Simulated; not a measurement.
Input (CCSD(T)/aug-cc-pVDZ):

Input:
```yaml
crystal:
  periodic: [false, false, false]
  atoms:
    - {symbol: C, position_ang: [-0.55605097, 0.18033122, 0.03102555]}
    - {symbol: N, position_ang: [0.60071743, -0.32134114, -0.04481058]}
    - {symbol: H, position_ang: [-1.42101256, -0.48252082, -0.00491200]}
    - {symbol: H, position_ang: [-0.76996694, 1.24934935, 0.13218350]}
    - {symbol: H, position_ang: [1.32226330, 0.40057215, 0.00024922]}
basis:
  gaussian:
    orbitals: aug-cc-pVDZ
magnetization: {spin_polarized: false}
correlation: {method: ccsd_t, electrons: outside_noble_gas}
output: {forces: true}
```

Output:

```
WARN dft: RAYON_NUM_THREADS=1 ignored (pool sized by the plan → 1); use --threads N
Functional definition: HF
integrals: 0.05 GiB planned
719 factors; integrals over basis functions are off by at most 7.5e-4 eV
mean field: 0.14 GiB planned
mean field evaluation 1: about -2557.2730 eV, gradient 2.8e1 eV
mean field evaluation 2: about -2557.2743 eV, gradient 2.8e1 eV
mean field evaluation 4: about -2559.1301 eV, gradient 2.8e0 eV
mean field evaluation 8: about -2559.1593 eV, gradient 6.2e-4 eV
mean field evaluation 16: about -2559.1577 eV, gradient 2.5e-1 eV
mean field -2559.15925302 eV, -94.0473678881 hartree, gradient 2.9e-6 eV, S^2 0.000000; 0 other end points of the search recorded, 0 dependent functions left out
2 core orbitals not correlated
reference -2559.15925302 eV, -94.0473678881 hartree; 6, 6 occupied and 65, 65 virtual orbitals, 719 factors
densities: 0.24 GiB planned
second order -8.55820195 eV of doubles, -0.00000000 eV of singles
coupled cluster: 0.17 GiB planned
cycle   1  -8.83589113 eV  change   -2.8e-1 eV  update   6.8e-2
cycle   2  -9.09698962 eV  change   -2.6e-1 eV  update   2.2e-2
cycle   3  -9.15718052 eV  change   -6.0e-2 eV  update   1.1e-2
cycle   4  -9.15502872 eV  change    2.2e-3 eV  update   2.9e-3
cycle   5  -9.15600566 eV  change   -9.8e-4 eV  update   1.0e-3
cycle   6  -9.15620118 eV  change   -2.0e-4 eV  update   2.7e-4
cycle   7  -9.15611924 eV  change    8.2e-5 eV  update   9.4e-5
cycle   8  -9.15612982 eV  change   -1.1e-5 eV  update   3.2e-5
cycle   9  -9.15613151 eV  change   -1.7e-6 eV  update   1.1e-5
cycle  10  -9.15612687 eV  change    4.6e-6 eV  update   3.5e-6
perturbative correction -0.33406787 eV, -0.0122767677 hartree
the calculation of the forces begins
Total energy: -2568.64944776 eV, -94.3961261120 hartree
Atom 0 at    -0.556051     0.180331     0.031026 Å, force    -1.421495     0.672779     0.098216 eV/Å
Atom 1 at     0.600717    -0.321341    -0.044811 Å, force     1.581009    -1.124365    -0.142805 eV/Å
Atom 2 at    -1.421013    -0.482521    -0.004912 Å, force    -0.316942    -0.263152    -0.014977 eV/Å
Atom 3 at    -0.769967     1.249349     0.132184 Å, force    -0.057815     0.414366     0.038536 eV/Å
Atom 4 at     1.322263     0.400572     0.000249 Å, force     0.215244     0.300371     0.021030 eV/Å
Dipole moment:    -0.162827     0.380817     0.038361 e Å
```
